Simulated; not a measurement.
A set of 12 reactions (substitution), with CCSD(T)/CBS values in kJ/mol:

```json
{"reaction": "`[SiH3]C[SiH2]I` + `O[SiH2]S` → `O[SiH2]SC[SiH3]` + `[SiH3]I`", "ΔE": "77.1"}
{"reaction": "`CB1C[Se]1` + `C[NH][Al]([OH])[OH]` → `C[N](C)[Al]([OH])[OH]` + `B1C[Se]1`", "ΔE": "83.0"}
{"reaction": "`CCCC=O` + `[SiH3]O[Si]S` → `CS[Si]O[SiH3]` + `CCC=O`", "ΔE": "12.6"}
{"reaction": "`CC(=O)C(=N)Br` + `[SiH3][TeH]` → `CC(=O)[Te][SiH3]` + `N=CBr`", "ΔE": "6.9"}
{"reaction": "`CBCCF` + `NBO` → `NBOCCF` + `BC`", "ΔE": "93.5"}
{"reaction": "`CCC(O)S` + H₂S → `OC(S)S` + `CC`", "ΔE": "24.3"}
{"reaction": "`CC[SiH2]Br` + `N=C[SeH]` → `CC[Se]C=N` + `[SiH3]Br`", "ΔE": "28.3"}
{"reaction": "`CN[SiH](F)Br` + `O[SiH2][SeH]` → `CO[SiH2][SeH]` + `N[SiH](F)Br`", "ΔE": "21.9"}
{"reaction": "`C[CH](F)[GaH][NH2]` + HCl → `CC(F)Cl` + `[NH2][GaH2]`", "ΔE": "19.2"}
{"reaction": "`CB(O)CO` + `BS` → `BSCO` + `CBO`", "ΔE": "27.3"}
{"reaction": "`C[CH](F)[GaH][NH2]` + `OCF` → `CC(F)OCF` + `[NH2][GaH2]`", "ΔE": "0.5"}
{"reaction": "`CC[SiH2]Br` + `CN[Si](N)(F)F` → `CN[Si](F)(F)NC` + `C[SiH2]Br`", "ΔE": "30.5"}
```

Gas-phase electronic energies from the program, PBE0-D4/def2-TZVP geometries. CBS: MP2 limit from def2 TZ/QZ plus the TZ coupled-cluster correction, frozen cores. This one scheme is used for every species. DFT in def2-TZVPP. B3LYP here is the variant with VWN-RPA as its local correlation; programs differ in this. Elements past krypton have def2 core potentials. For Br, Ga, I, Se, Te outer-core shells are correlated without core-valence functions, which leaves a few kJ/mol of doubt a bond. Scalar relativity is left out up to krypton. One conformer a species, not always the lowest.

Task: Give the mean, mean absolute and largest difference (level minus CCSD(T)/CBS, kJ/mol) for: PBE-D4, B3LYP-D4, ωB97X-V, ωB97M-V, PBE, PBE0, B3LYP, HF/def2-TZVPP, MP2/def2-TZVPP, SCS-MP2/def2-TZVPP, HF/def2-QZVPP, MP2/def2-QZVPP, HF/CBS(def2), MP2/CBS(def2). (Best estimate.)

Result: the program gave:
```csv
level,mean,mean absolute,largest
PBE-D4,-4.2,4.4,-11.6
B3LYP-D4,-3.9,4.0,-7.0
ωB97X-V,-2.2,4.7,-12.7
ωB97M-V,-0.6,3.8,-9.6
PBE,-4.1,4.5,-13.0
PBE0,-1.7,3.4,-11.1
B3LYP,-3.8,4.4,-9.9
HF/def2-TZVPP,-3.2,9.7,-25.5
MP2/def2-TZVPP,0.3,1.7,3.1
SCS-MP2/def2-TZVPP,-1.6,2.5,-6.1
HF/def2-QZVPP,-3.4,9.6,-26.0
MP2/def2-QZVPP,0.4,2.1,4.4
HF/CBS(def2),-3.5,9.6,-26.1
MP2/CBS(def2),0.6,3.0,6.1
```

The largest T1 diagnostic in the set is 0.015, for `B1C[Se]1` (customary mark 0.02).

CCSD(T)/CBS is a level of theory with its own doubt, and the functionals carry their triple-zeta basis error, so these figures describe this set and don't rank the functionals.

Wall-clock times of runs on species here (2 to 15 atoms): PBE-D4/def2-TZVPP single point (45 runs), 0.2 to 4.2 s each on 2 to 4 threads, plus one NVIDIA H100 GPU for one of the runs; B97M-V/def2-TZVPP single point (31 runs), 0.55 to 15 s each on 2 to 4 threads; MP2/def2-QZVPP single point (35 runs), 4.3 to 57 s each on 2 to 4 threads, plus one NVIDIA H100 GPU for one of the runs; CCSD(T)/def2-TZVPP single point (45 runs), 0.25 s to 8 min each on 2 to 4 threads, plus one NVIDIA H100 GPU for 3 of the runs. They ran on various AMD EPYC, Arm Neoverse and Intel Xeon processors (where recorded). Some hosts and some GPUs were shared, and the program was a development build.
